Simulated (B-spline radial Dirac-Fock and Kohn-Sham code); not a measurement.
**Scattering functions of Rn⁶⁴⁺**

System: the Rn⁶⁴⁺ ion in the configuration 1s2 2s2 2p6 3s2 3p6 3d4.

Input file task.json (cfg lists n, l and occupation; rrms is the nuclear radius in fm):

```json
{"items": [{
  "Z": 86,
  "q": 64,
  "cfg": [[1, 0, 2], [2, 0, 2], [2, 1, 6], [3, 0, 2], [3, 1, 6], [3, 2, 4]],
  "A": 222,
  "rrms": 5.6915,
  "do": ["scatter"],
  "s": [0.0, 0.05, 0.06, 0.08, 0.1, 0.12, 0.16, 0.2, 0.25, 0.32, 0.41, 0.51, 0.65, 0.83, 1.05, 1.33, 1.69, 2.14, 2.72, 3.44, 4.37, 5.54, 7.03],
  "pz": [0, 0.1, 0.2, 0.3, 0.4, 0.5, 0.6, 0.8, 1.0, 1.2, 1.4, 1.6, 1.8, 2.0, 2.5, 3.0, 4.0, 5.0, 7.0, 10.0, 15.0, 20.0, 30.0, 40.0, 60.0, 100.0],
  "hv_scatter": [5000, 20000, 30000, 50000, 100000, 200000, 500000, 1000000]
}]}
```

Command: `python xray_run.py task.json out`

These are calculated numbers from a radial atomic solver; the model is relativistic Hartree-Fock (Dirac-Fock) wave functions, averaged over the configuration. f₀ is the Fourier transform of the spherical electron density, S the Waller-Hartree incoherent function, and s = sin θ/λ. The electron scattering factor follows from the Mott-Bethe formula f_e = 0.023934 Å⁻¹·(Z − f₀)/s².

| s (Å⁻¹) | f₀ | S | f_e (Å) |
| --- | --- | --- | --- |
| 0 | 22.000 | 0.000 | – |
| 0.05 | 21.994 | 0.006 | 612.772 |
| 0.06 | 21.991 | 0.009 | 425.555 |
| 0.08 | 21.984 | 0.016 | 239.401 |
| 0.1 | 21.974 | 0.025 | 153.239 |
| 0.12 | 21.963 | 0.035 | 106.435 |
| 0.16 | 21.934 | 0.063 | 59.896 |
| 0.2 | 21.898 | 0.098 | 38.356 |
| 0.25 | 21.840 | 0.153 | 24.570 |
| 0.32 | 21.739 | 0.250 | 15.020 |
| 0.41 | 21.574 | 0.407 | 9.173 |
| 0.51 | 21.346 | 0.623 | 5.949 |
| 0.65 | 20.952 | 0.993 | 3.685 |
| 0.83 | 20.329 | 1.571 | 2.282 |
| 1.05 | 19.415 | 2.402 | 1.445 |
| 1.33 | 18.068 | 3.594 | 0.919 |
| 1.69 | 16.163 | 5.220 | 0.585 |
| 2.14 | 13.755 | 7.205 | 0.378 |
| 2.72 | 10.990 | 9.459 | 0.243 |
| 3.44 | 8.443 | 11.678 | 0.157 |
| 4.37 | 6.510 | 13.760 | 0.100 |
| 5.54 | 5.271 | 15.601 | 0.063 |
| 7.03 | 4.208 | 17.278 | 0.040 |

f₀ starts at the number of electrons, 22, and has fallen to half at s ≈ 2.72 Å⁻¹. The sum of ⟨r²⟩ over the electrons is 0.3485 bohr². For an ion f_e diverges as s goes to zero, because of the net charge.
